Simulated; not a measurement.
All-electron atom: Cl II in [Ne] 3s2 3p(up 2.75, down 1.25) (fractional occupations, a model configuration). All-electron calculation, non-relativistic Kohn-Sham, PBE, spin-polarised, spherical densities, point nucleus. Program: a radial shooting solver on a logarithmic mesh with Libxc functionals.

Normalised radial functions P(r) = r R(r), r in bohr:

r	2p down	3s up	3s down
0.006078	0.0054	0.0692	0.0691
0.007788	0.0088	0.0861	0.0860
0.009901	0.0140	0.1054	0.1053
0.01259	0.0221	0.1277	0.1276
0.016	0.0347	0.1527	0.1525
0.02034	0.0541	0.1792	0.1790
0.02586	0.0836	0.2053	0.2051
0.03314	0.1293	0.2283	0.2281
0.04212	0.1941	0.2414	0.2412
0.05355	0.2860	0.2384	0.2381
0.06808	0.4118	0.2108	0.2106
0.08654	0.5758	0.1503	0.1501
0.11	0.7772	0.0518	0.0517
0.141	1.0121	-0.0867	-0.0867
0.1792	1.2388	-0.2393	-0.2392
0.2278	1.4224	-0.3757	-0.3754
0.2896	1.5117	-0.4472	-0.4466
0.3682	1.4636	-0.4034	-0.4026
0.4681	1.2676	-0.2164	-0.2151
0.595	0.9601	0.0956	0.0974
0.7625	0.6074	0.4699	0.4714
0.9694	0.3195	0.7701	0.7682
1.232	0.1325	0.9045	0.8999
1.567	0.0408	0.8311	0.8276
1.991	0.0087	0.6070	0.6081
2.532	0.0012	0.3485	0.3544
3.244	0.0001	0.1486	0.1552
4.124	0.0000	0.0475	0.0512
5.243	0.0000	0.0102	0.0115

2p down: eigenvalue -204.16 eV, 0 radial nodes, <r> = 0.407 bohr, 90 % of the charge inside 0.676 bohr. 3s up: eigenvalue -32.650 eV, 2 radial nodes at r = 0.122, 0.557 bohr, <r> = 1.49 bohr, 90 % of the charge inside 2.24 bohr. 3s down: eigenvalue -30.968 eV, 2 radial nodes at r = 0.122, 0.556 bohr, <r> = 1.50 bohr, 90 % of the charge inside 2.26 bohr.

Run time: the calculation behind this needed 0.1 s of wall time on one thread (processor not recorded).
